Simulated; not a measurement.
`BSC` + dimethylamine → `BN(C)C` + CH₃SH  (ligand exchange at a B–S bond)

Gas-phase electronic energies from the program, PBE0-D4/def2-TZVP geometries. CBS: MP2 limit from def2 TZ/QZ plus the TZ coupled-cluster correction, frozen cores. This one scheme is used for every species. Functionals use def2-TZVPP. B3LYP here is the variant with VWN-RPA as its local correlation; programs differ in this.

(1) Is it downhill or uphill in electronic energy at CCSD(T)/CBS, and by how much? (Estimate.)

(2) What do these levels give: revPBE-D4, B3LYP-D4, revPBE, r2SCANh, r2SCAN0, LC-ωPBE, HF/def2-SVP, HF/def2-TZVPP, HF/def2-QZVPP, MP2/def2-QZVPP, SCS-MP2/def2-QZVPP, HF/CBS(def2)? (An estimate is asked.)

Largest T1 diagnostic among the species: 0.014.

Results:

(1) The calculation gave: Downhill: ΔE = -0.58 eV.

(2) The calculation gave: revPBE-D4 -0.49, B3LYP-D4 -0.58, revPBE -0.45, r2SCANh -0.52, r2SCAN0 -0.53, LC-ωPBE -0.57, HF/def2-SVP -0.62, HF/def2-TZVPP -0.58, HF/def2-QZVPP -0.59, MP2/def2-QZVPP -0.58, SCS-MP2/def2-QZVPP -0.60, HF/CBS(def2) -0.59 eV.

From BLYP to BHLYP (50 % exact exchange), in def2-TZVPP and without D4, ΔE moves by −0.04 eV. At CCSD(T), def2-SVP lies −0.07 eV from the extrapolated value and def2-TZVPP −0.01 eV. Leaving LDA and LC-ωPBE aside and taking each functional with its dispersion term where it has one, the values, not all of them listed here, spread over 0.13 eV, from CAM-B3LYP-D4 to B97M-V. LDA lies −0.11 eV from PBE without D4.

Wall times of runs on species here (6 to 12 atoms): LC-wPBE/def2-TZVPP single point, 0.4 s on 4 threads; PBE0-D4/def2-TZVPP single point (4 runs), 0.35 to 6 s each on 2 to 4 threads; PBE0-D4/def2-TZVP relaxation (4 runs), 2.7 to 36 s each on 2 to 4 threads; PBE0-D4/def2-TZVP vibrational analysis (4 runs), 7.5 s to 5 min each on 2 to 4 threads. The processor was Intel Xeon 6975P-C (where recorded). Some hosts were shared, so the times are rough. The program was a development build.
